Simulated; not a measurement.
Gas-phase electronic energies from the program, PBE0-D4/def2-TZVP geometries. CCSD(T)/CBS is the MP2 limit (def2-TZVPP, def2-QZVPP) plus CCSD(T) − MP2 in def2-TZVPP, frozen cores. This one scheme is used for every species. One conformer a species, not always the lowest.

Reaction (substitution at a C–O bond): `CCOBO` + H–F → `CCF` + `OBO`

`CCOBO`:

Cartesian coordinates in Å:
```
C -1.225 0.343 1.172
C -0.722 0.499 -0.243
O 0.171 -0.552 -0.572
B 1.493 -0.327 -0.770
O 2.315 -1.366 -1.062
H -1.954 1.124 1.403
H -1.706 -0.628 1.305
H -0.403 0.419 1.887
H -0.223 1.465 -0.373
H -1.553 0.452 -0.952
H 1.966 0.773 -0.695
H 1.840 -2.202 -1.099
```

H–F:

Cartesian coordinates in Å:
```
F 0.160 -0.021 0.431
H -0.160 0.021 -0.431
```

`CCF`:

```xyz
8

C     0.227   -0.169    0.716
C    -0.269    0.202   -0.654
F     0.513   -0.404   -1.625
H    -0.392    0.311    1.478
H     1.259    0.158    0.855
H     0.181   -1.249    0.865
H    -0.219    1.282   -0.822
H    -1.300   -0.129   -0.812
```

`OBO`:

Cartesian coordinates in Å:
```
O -0.757 -0.522 -0.592
B 0.001 0.154 0.318
O 1.297 0.420 0.036
H -1.659 -0.662 -0.302
H -0.441 0.526 1.368
H 1.559 0.083 -0.827
```

| species | CCSD(T)/CBS(def2) energy (Eh) |
| --- | --- |
| `CCOBO` | -255.55843 |
| H–F | -100.39570 |
| `CCF` | -178.90141 |
| `OBO` | -177.05255 |

(1) Work out ΔE.

Largest T1 diagnostic among the species: 0.013.

## Answers

(1) ΔE = (-178.90141) + (-177.05255) − (-255.55843) − (-100.39570) = 0.00017 Eh = +0.4 kJ/mol.

The D4 term adds +6.7 kJ/mol with B3LYP and +3.9 kJ/mol with PBE0; it sums over pairs of atoms, weighted by their polarisabilities, and B3LYP, whose exchange is more repulsive, gets the larger term. In def2-TZVPP, CCSD(T) changes the Hartree–Fock value by +16.3 kJ/mol (the triples alone add +2.1 kJ/mol) and MP2 changes it by +20.5 kJ/mol.

B3LYP here is the variant with VWN-RPA as its local correlation; programs differ in this.

Wall times of runs on species here (2 to 12 atoms): PBE0-D4/def2-TZVPP single point (4 runs), 0.15 to 4.9 s each; PBE0-D4/def2-TZVP relaxation (4 runs), 0.76 to 19 s each; CCSD(T)/def2-TZVPP single point (4 runs), 0.25 s to 2.7 min each; MP2/def2-QZVPP single point (2 runs), 10 to 25 s each. They ran on 2 to 4 threads of AMD EPYC 7R13 or Arm Neoverse V1 (where recorded). Some hosts were shared, so the times are rough. The program was a development build.
